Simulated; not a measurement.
Hf2+, 70 electrons, occupied as [Xe] 4f14 5f2 (not the ground configuration).

Method: Dirac Kohn-Sham, PBE, spin-unpolarised, spherical densities, point nucleus; open shells are shared between the two j in proportion to 2j + 1; computed with a radial shooting solver on a logarithmic mesh with Libxc functionals.

Energy parts (eV):
total: -410775.85
kinetic: 459602.62
electron-nucleus: -1021211.91
Hartree: 159237.31
exchange-correlation: -8403.87

Orbitals (lengths in bohr, moments of r in powers of bohr; r(90%) holds 90 % of the orbital's charge):
| orbital | occ. | eigenvalue (eV) | r(90%) | <r^2> |
|---|---|---|---|---|
| 1s1/2 | 2 | -65229.60 | 0.0345 | 0.0004949 |
| 2s1/2 | 2 | -11171.58 | 0.125 | 0.007581 |
| 2p1/2 | 2 | -10669.93 | 0.110 | 0.005432 |
| 2p3/2 | 4 | -9477.965 | 0.120 | 0.006639 |
| 3s1/2 | 2 | -2566.895 | 0.306 | 0.04966 |
| 3p1/2 | 2 | -2344.740 | 0.298 | 0.04570 |
| 3p3/2 | 4 | -2089.279 | 0.318 | 0.05237 |
| 3d3/2 | 4 | -1713.759 | 0.290 | 0.04079 |
| 3d5/2 | 6 | -1658.047 | 0.296 | 0.04263 |
| 4s1/2 | 2 | -539.5274 | 0.673 | 0.2477 |
| 4p1/2 | 2 | -448.5461 | 0.691 | 0.2568 |
| 4p3/2 | 4 | -390.1224 | 0.739 | 0.2933 |
| 4d3/2 | 4 | -240.7336 | 0.795 | 0.3246 |
| 4d5/2 | 6 | -230.0390 | 0.812 | 0.3387 |
| 5s1/2 | 2 | -94.6920 | 1.62 | 1.422 |
| 5p1/2 | 2 | -68.5656 | 1.81 | 1.742 |
| 5p3/2 | 4 | -60.4145 | 1.95 | 2.020 |
| 4f5/2 | 6 | -45.7880 | 1.12 | 0.5643 |
| 4f7/2 | 8 | -44.0352 | 1.14 | 0.5854 |
| 5f5/2 | 0.857143 | -7.4257 | 7.00 | 25.44 |
| 5f7/2 | 1.14286 | -7.4089 | 7.02 | 25.60 |

The highest occupied level is 5f7/2 at -7.409 eV. The density falls to 0.001 e/bohr^3 at r = 5.49 bohr. Summed over all electrons, <r^2> = 79.93 bohr^2, which gives a Langevin (diamagnetic) susceptibility term of -63.3 x 10^-6 cm^3/mol.

Time and hardware: the calculation behind this took 0.28 s of wall time on one thread (processor not recorded).
